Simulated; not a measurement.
Computed order of ionisation of copernicium. At each step one electron was removed from each of the four highest sub-shells of the ion before, moves of one valence electron (up to charge 6) and the configuration listed by NIST were tried, and the lowest configuration was kept. Level of theory: scalar-relativistic Kohn-Sham, LDA (Slater exchange, Perdew-Wang correlation), spin-polarised, spherical densities, finite nucleus; Fermi nuclear charge, rms radius of each element as measured or else 0.836 A^(1/3) + 0.57 fm (a radial shooting solver on a logarithmic mesh with Libxc functionals). Open shells are filled with parallel spins first.

[
 {"species": "Cn", "lowest configuration found": "[Rn] 5f14 6d10 7s2", "margin to the next tried (eV)": "8.140", "IE (eV)": "13.311"},
 {"species": "Cn+", "lowest configuration found": "[Rn] 5f14 6d9 7s2", "margin to the next tried (eV)": "0.266", "IE (eV)": "22.968"},
 {"species": "Cn2+", "lowest configuration found": "[Rn] 5f14 6d9 7s1", "margin to the next tried (eV)": "1.064", "IE (eV)": "33.182"},
 {"species": "Cn3+", "lowest configuration found": "[Rn] 5f14 6d9", "margin to the next tried (eV)": "1.020", "IE (eV)": "45.443"},
 {"species": "Cn4+", "lowest configuration found": "[Rn] 5f14 6d8", "margin to the next tried (eV)": "2.066", "IE (eV)": "58.357"},
 {"species": "Cn5+", "lowest configuration found": "[Rn] 5f14 6d7", "margin to the next tried (eV)": "3.135", "IE (eV)": "71.848"},
 {"species": "Cn6+", "lowest configuration found": "[Rn] 5f14 6d6", "margin to the next tried (eV)": "4.181", "IE (eV)": "85.811"},
 {"species": "Cn7+", "lowest configuration found": "[Rn] 5f14 6d5", "margin to the next tried (eV)": "60.044", "IE (eV)": "104.27"},
 {"species": "Cn8+", "lowest configuration found": "[Rn] 5f14 6d4", "margin to the next tried (eV)": "57.415", "IE (eV)": "119.65"},
 {"species": "Cn9+", "lowest configuration found": "[Rn] 5f14 6d3", "margin to the next tried (eV)": "59.259", "IE (eV)": "135.43"},
 {"species": "Cn10+", "lowest configuration found": "[Rn] 5f14 6d2", "margin to the next tried (eV)": "61.211", "IE (eV)": "151.54"},
 {"species": "Cn11+", "lowest configuration found": "[Rn] 5f14 6d1", "margin to the next tried (eV)": "63.289", "IE (eV)": "167.93"},
 {"species": "Cn12+", "lowest configuration found": "[Rn] 5f14", "margin to the next tried (eV)": "65.534", "IE (eV)": "252.51"},
 {"species": "Cn13+", "lowest configuration found": "[Hg] 5f14 6p5", "margin to the next tried (eV)": "24.730", "IE (eV)": "272.72"}
]

Open shells are spherical and high-spin; term and fine-structure splittings are not resolved. Spin-orbit splitting is averaged out at the scalar-relativistic level.

Run times: 15 timed runs behind this needed 0.26 to 2.8 s of wall time each (median 0.29 s), on one thread (processor not recorded).
